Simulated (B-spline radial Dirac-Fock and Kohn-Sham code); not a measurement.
## Cross section and asymmetry of the 6p3/2 subshell of Bk⁺

System: the Bk⁺ ion, [Rn] 5f8 7s2 (not the ground configuration). The computed 6p3/2 threshold is 36.04 eV; without correlation, outer thresholds are uncertain by 1 to 2 eV. With an open shell the threshold is an average over the terms of the final ion.

These are calculated numbers from a radial atomic solver; the model is the independent-particle Dirac-Slater model, thresholds from Dirac-Fock. Interchannel coupling and autoionising resonances are not included, so magnitudes near threshold are approximate.

```
kinetic energy (eV)  σ (Mb)      β
                1.5    6.00   1.71
                1.9    5.80   1.75
                2.3    5.55   1.79
                2.9    5.26   1.82
                3.7    4.93   1.86
                4.6    4.55   1.89
                5.7    4.14   1.92
                7.2    3.69   1.95
                9.0    3.21   1.96
               11.2    2.73   1.96
               14.0    2.25   1.93
               17.5    1.81   1.88
               21.9    1.41   1.79
               27.4    1.05   1.64
               34.2   0.772   1.43
               42.8   0.557   1.15
               53.5   0.398   0.82
               66.9   0.284   0.47
               83.7   0.206   0.12
              104.7   0.154  -0.15
              130.9   0.117  -0.30
              163.6  0.0903  -0.33
              204.6  0.0702  -0.24
              255.8  0.0549  -0.09
              319.9  0.0431   0.10
              400.0  0.0336   0.30
```

The cross section shows no minimum in this range. It is largest at the lowest energy, 6.00 Mb. β ranges from -0.33 (at 163.6 eV) to 1.96.
